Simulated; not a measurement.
Reaction (redistribution): `C[SiH2][O][ZnH]` + `[NH2][Zn][CH2]F` → `C[SiH2][Zn][NH2]` + `FC[O][ZnH]`

Calculated with an electronic-structure code (gas phase, PBE0-D4/def2-TZVP geometries, no zero-point term in ΔE). CCSD(T)/CBS is the MP2 limit (def2-TZVPP, def2-QZVPP) plus CCSD(T) − MP2 in def2-TZVPP, frozen cores. Functionals use def2-TZVPP. B3LYP here is the variant with VWN-RPA as its local correlation; programs differ in this. Scalar relativity is left out up to krypton. Each species was taken in one conformer, which may not be the lowest.

Is it downhill or uphill in electronic energy at CCSD(T)/CBS, and by how much? (Estimate.)

The calculation gave: Uphill: ΔE = +0.96 eV.

What do these levels give: PBE-D4, r2SCAN-D4, B3LYP-D4, ωB97M-V, B2PLYP, r2SCAN, B3LYP, MP2/def2-TZVPP, SCS-MP2/def2-TZVPP, CCSD/def2-TZVPP, HF/CBS(def2), CCSD/CBS(def2)? (An estimate is asked.)

The calculation gave: PBE-D4 0.71, r2SCAN-D4 0.83, B3LYP-D4 0.90, ωB97M-V 0.89, B2PLYP 0.96, r2SCAN 0.83, B3LYP 0.90, MP2/def2-TZVPP 1.05, SCS-MP2/def2-TZVPP 1.04, CCSD/def2-TZVPP 0.95, HF/CBS(def2) 0.99, CCSD/CBS(def2) 0.99 eV.

Largest T1 diagnostic among the species: 0.016.

From PBE to PBE0 (25 % exact exchange), in def2-TZVPP and without D4, ΔE moves by +0.04 eV.

Wall times of runs on species here: PBE0-D4/def2-TZVP vibrational analysis (3 runs), 2 to 4.9 min each. They ran on 2 to 4 threads of various AMD EPYC, Arm Neoverse and Intel Xeon processors, plus one NVIDIA H100 GPU for one of the runs. Shared hosts and GPUs; development build.
